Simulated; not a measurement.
The cluster Si₂C₂: single points at one geometry.

```yaml
crystal:
  periodic: [false, false, false]
  atoms:
    - {symbol: Si, position_ang: [-0.288020, 1.565343, -0.589991]}
    - {symbol: Si, position_ang: [0.287063, -1.565125, 0.591038]}
    - {symbol: C, position_ang: [-0.540885, -0.253269, -0.407914]}
    - {symbol: C, position_ang: [0.541842, 0.253062, 0.406877]}
basis:
  gaussian: {orbitals: def2-TZVP, initial_orbitals: start.molden}
hamiltonian: {xc: {name: r2SCANh}, dispersion: d4}
scf: {omitted_lower_state_checks: [starts]}
output: {orbitals: {seedname: orbitals}}
```

The file start.molden holds the orbitals of an earlier run on this structure, at another level or in another basis.

```sh
$ dft run in.yaml --threads 4 --pin off --events-out ev --progress --plain --max-ram 3916MiB
```

Shortened log:

```
Functional definition: r2SCANh
864 factors; their error is unknown
mean field evaluation 1: about -17822.5637 eV, gradient 5.3e0 eV
mean field evaluation 2: about -17822.5864 eV, gradient 2.9e-2 eV
mean field evaluation 4: about -17822.6089 eV, gradient 1.1e-4 eV
mean field -17822.60885716 eV, -654.9687949024 hartree, gradient 6.5e-6 eV, S^2 0.000000; 0 other end points of the search recorded, 0 dependent functions left out
reference -17822.60886572 eV, -654.9687952170 hartree; 20, 20 occupied and 116, 116 virtual orbitals, 864 factors
Total energy: -17822.64228438 eV, -654.9700233300 hartree
Checks for a lower state left out: starts
```

Hardware: 4 threads of Arm Neoverse V2 on a shared host. Wall time 1.6 s.

First input, but with `gaussian: {orbitals: def2-TZVPD, initial_orbitals: start.molden}`, `hamiltonian: {xc: pbe0, dispersion: d4}` (abridged; 1 s):

```
Functional definition: PBE0
mean field -17816.47792857 eV, -654.7434874325 hartree, gradient 1.1e-5 eV, S^2 0.000000
Total energy: -17816.60478044 eV, -654.7481491525 hartree
Checks for a lower state left out: starts
```

As the first input, with `gaussian: {orbitals: def2-TZVPD, initial_orbitals: start.molden}`, `correlation: {method: ccsd_t}` and without the key `hamiltonian` (abridged; 5.5 s):

```
Functional definition: HF
mean field -17782.34580512 eV, -653.4891550311 hartree, gradient 3.8e-6 eV, S^2 0.000000
12 core orbitals not correlated: weight in the atoms' cores, before any rotation towards them, 1.000 or more for the frozen orbitals, at most 0.000 for the correlated occupied ones
second order -12.99480271 eV of doubles, -0.00000000 eV of singles
cycle   1  -12.89084589 eV  change    1.0e-1 eV  update   1.1e-1
cycle   2  -13.40726309 eV  change   -5.2e-1 eV  update   3.8e-2
cycle   3  -13.49970378 eV  change   -9.2e-2 eV  update   1.8e-2
cycle   4  -13.49264347 eV  change    7.1e-3 eV  update   4.8e-3
cycle   5  -13.49523254 eV  change   -2.6e-3 eV  update   2.0e-3
cycle   6  -13.49515702 eV  change    7.6e-5 eV  update   6.4e-4
cycle   7  -13.49482878 eV  change    3.3e-4 eV  update   2.0e-4
cycle   8  -13.49488783 eV  change   -5.9e-5 eV  update   7.5e-5
cycle   9  -13.49490574 eV  change   -1.8e-5 eV  update   2.1e-5
cycle  10  -13.49488941 eV  change    1.6e-5 eV  update   8.0e-6
perturbative correction -0.91141453 eV, -0.0334938662 hartree
Total energy: -17796.75210905 eV, -654.0185769359 hartree
Checks for a lower state left out: starts
```

The first input with `hamiltonian: {xc: pbe}`, `correlation: {method: rpa}` and without the key `output` (abridged; 1.1 s):

```
Functional definition: PBE
mean field -17815.12673973 eV, -654.6938321585 hartree, gradient 2.4e-6 eV, S^2 0.000000
12 core orbitals not correlated: weight in the atoms' cores, before any rotation towards them, 1.000 or more for the frozen orbitals, at most 0.000 for the correlated occupied ones
Total energy: -17802.59055395 eV, -654.2331358284 hartree
Checks for a lower state left out: starts
```

The first input with `hamiltonian: {xc: pbe, dispersion: d4}` (abridged; 0.6 s):

```
Functional definition: PBE
mean field -17815.12675965 eV, -654.6938328906 hartree, gradient 1.1e-5 eV, S^2 0.000000
Total energy: -17815.27835949 eV, -654.6994040820 hartree
Checks for a lower state left out: starts
```

First input, but with `hamiltonian: {xc: lda}` (abridged; 0.35 s):

```
Functional definition: SPW92
mean field -17744.04562067 eV, -652.0816492134 hartree, gradient 8.8e-5 eV, S^2 0.000000
Total energy: -17744.04565075 eV, -652.0816503189 hartree
Checks for a lower state left out: starts
```

First input, but with `correlation: {method: mp2}` and without the key `hamiltonian` (abridged; 0.5 s):

```
Functional definition: HF
mean field -17782.33481996 eV, -653.4887513339 hartree, gradient 4.8e-6 eV, S^2 0.000000
12 core orbitals not correlated: weight in the atoms' cores, before any rotation towards them, 1.000 or more for the frozen orbitals, at most 0.000 for the correlated occupied ones
second order -12.94189623 eV of doubles, -0.00000000 eV of singles
Total energy: -17795.27671618 eV, -653.9643572479 hartree
Checks for a lower state left out: starts
```

Geometry: PBE-D4/def2-TZVP.

Correlated methods freeze 12 core orbitals. The structure comes from a short search, and lower isomers may exist.
